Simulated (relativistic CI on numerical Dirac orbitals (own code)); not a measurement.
**Electric-dipole transitions in Pa LXIV**

Calculated at this level of theory: Dirac-Coulomb-Breit CI, orbitals from a KLI potential per configuration, model QED, unscaled Slater integrals (own radial code, finite nucleus).

Configurations in the expansion (outside the closed core [Ne]): 3s²3p⁶3d¹⁰, 3s²3p⁶3d⁹4s, 3s²3p⁶3d⁹4p, 3s²3p⁶3d⁹4d, 3s²3p⁵3d¹⁰4s, 3s²3p⁶3d⁹4f, 3s²3p⁵3d¹⁰4p, 3s²3p⁶3d⁸4s², 3s²3p⁵3d¹⁰4d, 3s²3p⁶3d⁸4s4p, 3s3p⁶3d¹⁰4s, 3s²3p⁶3d⁹5s, 3s²3p⁵3d¹⁰4f, 3s²3p⁶3d⁸4s4d, 3s²3p⁶3d⁸4p², 3s²3p⁶3d⁹5p. Levels of other configurations are missing.

| λ vac (Å) | Lower | Upper | A (s⁻¹) | log gf | S velocity/length |
| --- | --- | --- | --- | --- | --- |
| 3.0698 | 3s²3p⁶3d¹⁰ ¹S0 [1] | 3s²3p⁵3d¹⁰4d ¹P°1 [70] | 3.17e+14 | 0.13 | 0.97 |
| 3.2914 | 3s²3p⁶3d¹⁰ ¹S0 [1] | 3s²3p⁶3d⁹4f ¹P°1 [59] | 1.06e+15 | 0.71 | 0.96 |
| 3.4382 | 3s²3p⁶3d¹⁰ ¹S0 [1] | 3s²3p⁶3d⁹4f ³D°1 [51] | 6.29e+14 | 0.52 | 0.96 |
| 8.9073 | 3s²3p⁶3d⁹4s ³D2 [7] | 3s²3p⁵3d¹⁰4s ³P°1 [73] | 2.71e+13 | -0.01 | 0.97 |
| 8.9143 | 3s²3p⁶3d⁹4p ³F°2 [8] | 3s²3p⁵3d¹⁰4p ³D1 [82] | 2.72e+13 | -0.01 | 0.97 |
| 9.1550 | 3s²3p⁶3d⁹4p ³F°4 [10] | 3s²3p⁶3d⁹5s ³D3 [84] | 1.69e+13 | 0.17 | 1.00 |
| 9.1653 | 3s²3p⁶3d⁹4p ³F°3 [16] | 3s²3p⁶3d⁹5s ³D2 [91] | 2.20e+13 | 0.14 | 1.00 |
| 17.815 | 3s²3p⁶3d⁹4s ¹D2 [3] | 3s²3p⁵3d¹⁰4s ¹P°1 [23] | 4.37e+12 | -0.21 | 0.94 |
| 17.864 | 3s²3p⁶3d⁹4s ³D3 [2] | 3s²3p⁵3d¹⁰4s ³P°2 [22] | 3.94e+12 | -0.03 | 0.94 |
| 17.885 | 3s²3p⁶3d⁹4p ³F°4 [10] | 3s²3p⁵3d¹⁰4p ³D3 [60] | 3.32e+12 | 0.05 | 0.93 |
| 17.931 | 3s²3p⁶3d⁹4p ³F°3 [5] | 3s²3p⁵3d¹⁰4p ³D2 [32] | 2.96e+12 | -0.15 | 0.94 |
| 23.909 | 3s²3p⁶3d⁹4p ³P°2 [4] | 3s²3p⁶3d⁹4d ³F3 [21] | 1.69e+12 | 0.00 | 1.02 |
| 23.967 | 3s²3p⁶3d⁹4p ³F°3 [5] | 3s²3p⁶3d⁹4d ³F3 [21] | 2.18e+12 | 0.12 | 0.97 |
| 24.069 | 3s²3p⁶3d⁹4p ³P°2 [4] | 3s²3p⁶3d⁹4d ³D2 [20] | 2.93e+12 | 0.10 | 0.97 |
| 24.189 | 3s²3p⁶3d⁹4p ³F°2 [8] | 3s²3p⁶3d⁹4d ³G3 [31] | 3.76e+12 | 0.36 | 1.04 |
| 24.222 | 3s²3p⁶3d⁹4p ³F°3 [5] | 3s²3p⁶3d⁹4d ³G4 [19] | 3.74e+12 | 0.47 | 1.04 |
| 24.478 | 3s²3p⁶3d⁹4p ³P°2 [4] | 3s²3p⁶3d⁹4d ³P1 [18] | 3.16e+12 | -0.07 | 0.97 |
| 27.106 | 3s²3p⁶3d⁹4s ³D3 [2] | 3s²3p⁶3d⁹4p ³D°3 [13] | 1.61e+12 | 0.09 | 0.98 |
| 27.217 | 3s²3p⁶3d⁹4s ³D1 [6] | 3s²3p⁶3d⁹4p ³D°2 [17] | 1.36e+12 | -0.12 | 1.01 |
| 27.263 | 3s²3p⁶3d⁹4s ¹D2 [3] | 3s²3p⁶3d⁹4p ³D°3 [13] | 1.23e+12 | -0.02 | 1.02 |
| 27.447 | 3s²3p⁶3d⁹4s ¹D2 [3] | 3s²3p⁶3d⁹4p ¹P°1 [12] | 2.58e+12 | -0.06 | 0.95 |
| 27.451 | 3s²3p⁶3d⁹4s ³D1 [6] | 3s²3p⁶3d⁹4p ³P°1 [15] | 2.23e+12 | -0.12 | 0.97 |
| 27.506 | 3s²3p⁶3d⁹4s ³D2 [7] | 3s²3p⁶3d⁹4p ³F°3 [16] | 2.76e+12 | 0.34 | 1.03 |
| 27.528 | 3s²3p⁶3d⁹4s ³D3 [2] | 3s²3p⁶3d⁹4p ³F°4 [10] | 2.74e+12 | 0.45 | 1.04 |
| 27.544 | 3s²3p⁶3d⁹4s ¹D2 [3] | 3s²3p⁶3d⁹4p ¹D°2 [11] | 2.14e+12 | 0.09 | 0.98 |
| 27.576 | 3s²3p⁵3d¹⁰4s ³P°2 [22] | 3s²3p⁵3d¹⁰4p ³D3 [60] | 2.84e+12 | 0.35 | 0.98 |
| 45.303 | 3s²3p⁶3d⁹4d ³G4 [19] | 3s²3p⁶3d⁹4f ³H°5 [42] | 5.10e+11 | 0.24 | 1.09 |
| 46.322 | 3s²3p⁶3d⁹4p ³D°3 [13] | 3s²3p⁶3d⁹4d ³F4 [28] | 5.17e+11 | 0.17 | 1.03 |
| 46.490 | 3s²3p⁶3d⁹4p ³F°3 [16] | 3s²3p⁶3d⁹4d ³G4 [37] | 6.87e+11 | 0.30 | 1.06 |
| 46.529 | 3s²3p⁶3d⁹4p ³F°4 [10] | 3s²3p⁶3d⁹4d ³G5 [25] | 6.80e+11 | 0.38 | 1.07 |

Terms are leading LS components. Brackets give the number of a level in order of energy, since labels repeat. The list gives strong lines, with weight on those to low levels, among the lowest 200 of 455 levels, so that lines to higher ones, which can be the strongest, are missing. Levels whose partners in the same complex of configurations lie outside the list can be far off, and so can their lines. Rates are taken at the computed energies, electric ones in the length gauge. A velocity-to-length ratio far from 1 marks an uncertain rate.

At this charge energies of transitions that change n are usually good to better than 1 %, and those within a shell (Δn = 0) to a few per cent.

LS names give the leading component of a level, which can be under half, so a name can repeat, a term be missing and a line seem to break the LS rules.

Cost: the run behind this took 1.1 s of wall time on one thread (processor not recorded).
